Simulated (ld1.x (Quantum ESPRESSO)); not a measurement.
Ca: RRKJ pseudisation with PBEsol, scalar-relativistic reference atom.

- Element: Ca (Z = 20)
- Generator: ld1.x (Quantum ESPRESSO) 7.5
- Type: norm-conserving RRKJ (Kleinman–Bylander form)
- Functional: PBEsol
- Relativity: scalar-relativistic
- Frozen core: [Ne]
- Valence charge: 10
- Reference configuration: 3s2 3p6 3d0 4s2 4p0
- Partial waves: 3p (bound): rc 1.45 bohr; 3d (bound, empty): rc 2.45 bohr; 3s (bound): rc 1.60 bohr
- Local potential: the s channel
- Core correction: Bessel-smoothed model core, default radius (core density twice the valence density)
- rho0: 0.02

Occupied shells without a wave of their own: 4s. They enter only through the test configuration that unscreens the potential, and ld1.x also counts them in the model core charge.

All-electron outer shells of the reference configuration (PBEsol, scalar-relativistic, ld1.x):

```
shell  level (eV)  outermost node (bohr)  outermost maximum (bohr)
   2s     -413.76                   0.10                      0.30
   2p     -334.47                      –                      0.25
   3s      -46.96                   0.45                      0.99
   3p      -27.95                   0.42                      1.04
   4s       -3.76                   1.43                      3.38
   3d       -1.96                      –                      1.27
   4p       -1.39                   1.63                      4.39
```

What the tests gave:

* Cutoffs needed: 55 Ry and 70 Ry (the cutoffs (Ry, on a coarse ladder) from which the occupation-weighted sum of valence levels, in a spherical-Bessel basis at the reference potential, stays within 10 and 1 mRy of its value at 400 Ry)
* Ghost test: no extra level below or beside the all-electron valence levels (p, d, s, f tested) (spherical-Bessel basis up to 400 Ry, 20 bohr box)
* Largest excitation error: -1647 meV (all-electron minus pseudo) for 3s2 3p6 3d0 4s0 4p0, out of 7 test configurations

ld1.x takes every shell without a wave as core, so the model core holds the 4s electrons as well and exchange and correlation see them twice. This cancels in the reference configuration, but the file is broken for other ones, and its errors say nothing about a proper core correction.

Generation and tests took about 3.4 s on one core of a shared server CPU.
